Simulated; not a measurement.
Ra II, configuration [Rn] 6d1 (not the ground configuration). All-electron calculation, scalar-relativistic Kohn-Sham, PBEsol, spin-polarised, spherical densities, finite nucleus; open shells are filled with parallel spins first (spin-orbit coupling, left out, can overturn this in heavy ions); Fermi nuclear charge, rms radius 5.7211 fm. Program: a radial shooting solver on a logarithmic mesh with Libxc functionals.

Unscreened Slater integrals over Kohn-Sham orbitals (cm^-1). They are taken over the spin-up orbitals. Empty in this configuration: 7s.

F0(6d,6d): 54867
F2(6d,6d): 28566
F4(6d,6d): 18756
F0(6d,6p): 66333
F2(6d,6p): 28763
G1(6d,6p): 29047
G3(6d,6p): 18100
F0(6d,6s): 68768
G2(6d,6s): 12695
F0(6d,5d): 71754
F2(6d,5d): 12835
F4(6d,5d): 5025.5
G0(6d,5d): 2187.8
G2(6d,5d): 2807.6
G4(6d,5d): 2365.6
F0(6d,7s): 49249
G2(6d,7s): 20869
F0(6p,6p): 94125
F2(6p,6p): 51265
F0(6p,6s): 103450
G1(6p,6s): 64155
F0(6p,5d): 115540
F2(6p,5d): 37479
G1(6p,5d): 11870
G3(6p,5d): 10958
F0(6p,7s): 55888
G1(6p,7s): 6100.3
F0(6s,6s): 117610
F0(6s,5d): 138880
G2(6s,5d): 25254
F0(6s,7s): 57377
G0(6s,7s): 2512.8
F0(5d,5d): 198320
F2(5d,5d): 105010
F4(5d,5d): 71167
F0(5d,7s): 59750
G2(5d,7s): 2251.8
F0(7s,7s): 45836

Derived for the open shells (J is the average intra-shell exchange parameter used in DFT+U). 6d: Racah B = F2/49 - 5 F4/441 = 370.3 cm^-1, C = 35 F4/441 = 1489 cm^-1, C/B = 4.02, F4/F2 = 0.657, J = (F2 + F4)/14 = 3380 cm^-1.

Run time: the run behind this took 0.32 s of wall time on one thread (processor not recorded).
